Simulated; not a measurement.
Reactions of `CC[Si]C`.

Calculated with an electronic-structure code (gas phase, PBE0-D4/def2-TZVP geometries, no zero-point term in ΔE). CBS: MP2 limit from def2 TZ/QZ plus the TZ coupled-cluster correction, frozen cores. This one scheme is used for every species. Functionals use def2-TZVPP. For Br, Ga, Se outer-core shells are correlated without core-valence functions, which leaves a few kJ/mol of doubt a bond. Scalar relativity is left out up to krypton. One conformer a species, not always the lowest.

| reaction | CCSD(T)/CBS(def2) (eV) |
| --- | --- |
| `CC[Si]C` + CH₃SH → `C[Si]SC` + `CC` | -1.46 |
| `CC[Si]C` + HCl → `C[Si]Cl` + `CC` | ? |
| `CC[Si]C` + NH₃ → `CC[Si]N` + CH₄ | ? |
| `CC[Si]C` + `N[SiH](O)Br` → `CN[SiH](O)Br` + `CC[SiH]` | ? |
| `CC[Si]C` + `C[SeH]` → `CC[Se]C` + `C[SiH]` | 0.30 |
| `CC[Si]C` + `[OH][Ga]([SH])[Br]` → `C[O][Ga]([SH])[Br]` + `C[Si]C` | 0.42 |
| `CC[Si]C` + `COB(O)O` → `COB(O)OC` + `C[Si]C` | 0.45 |
| `CC[Si]C` + `N[SiH](O)F` → `CC[Si](N)(O)F` + `C[SiH]` | -0.07 |
| `CC[Si]C` + `O[SiH3]` → `CC[Si]O[SiH3]` + CH₄ | -1.64 |
| `CC[Si]C` + H–F → `C[Si]F` + `CC` | -1.88 |

Task: Fill in the missing values. (An estimate is asked.)

Result: the program gave: `CC[Si]C` + HCl → `C[Si]Cl` + `CC`: -1.58 eV; `CC[Si]C` + NH₃ → `CC[Si]N` + CH₄: -1.34 eV; `CC[Si]C` + `N[SiH](O)Br` → `CN[SiH](O)Br` + `CC[SiH]`: +0.89 eV.

Largest T1 diagnostic: 0.014, for `C[Si]SC`.

Wall-clock times of runs on species here: PBE0-D4/def2-TZVP vibrational analysis (23 runs), 1.2 s to 4.2 min each. They ran on 2 to 4 threads of various AMD EPYC, Arm Neoverse and Intel Xeon processors (where recorded), plus one NVIDIA H100 GPU for one of the runs. Some shared hosts and GPUs; development build.
